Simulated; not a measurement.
Results of a calculation; reference values are marked as such.
Dispersion coefficients C6 (hartree bohr^6) between ground-configuration atoms and ions, from the Casimir-Polder integral (3/pi) of alpha_A(iw) alpha_B(iw). Code: a radial shooting solver on a logarithmic mesh with Libxc functionals. Model: scalar-relativistic Kohn-Sham, LB94 model potential, spin-polarised, spherical densities, finite nucleus; open shells are filled with parallel spins first (spin-orbit coupling, left out, can overturn this in heavy ions); Fermi nuclear charge, rms radius of each element as measured or else 0.836 A^(1/3) + 0.57 fm. Response by self-consistent Sternheimer equations with the Hartree and adiabatic LDA kernel, the relativistic mass of each level held fixed and spin-orbit coupling left out. For heavy and open-shell atoms this level of theory can miss by tens of per cent.

C6       Os     O+    Cu+    Br+    Yb+   Cs3+     Sn    Md+
Os    450.2
O+    43.18  5.019
Cu+   88.01  9.856  19.56
Br+   177.1  18.94  37.67  74.70
Yb+   369.0  33.52  69.31  139.1  312.5
Cs3+  143.7  16.41  32.34  62.60  111.6  53.85
Sn    476.4  43.76  90.05  182.5  396.3  146.0  508.9
Md+   351.3  34.37  69.98  138.6  289.6  113.9  371.1  276.5

Static polarisabilities (bohr^3): Os ([Xe] 4f14 5d6 6s2) 42.37, O+ ([He] 2s2 2p3) 2.597, Cu+ ([Ar] 3d10) 5.923, Br+ ([Ar] 3d10 4s2 4p4) 12.18, Yb+ ([Xe] 4f14 6s1) 44.24, Cs3+ ([Kr] 4d10 5s2 5p4) 8.783, Sn ([Kr] 4d10 5s2 5p2) 49.97, Md+ ([Rn] 5f13 7s1) 34.44. The combination rule 2 Ca Cb / ((alpha_b/alpha_a) Ca + (alpha_a/alpha_b) Cb) gives 365.7 for Os-Yb+, against 369.0 from the integral.

Run times: 8 timed runs behind this took 0.21 to 2.1 s of wall time each (median 1.2 s), on one thread (processor not recorded).
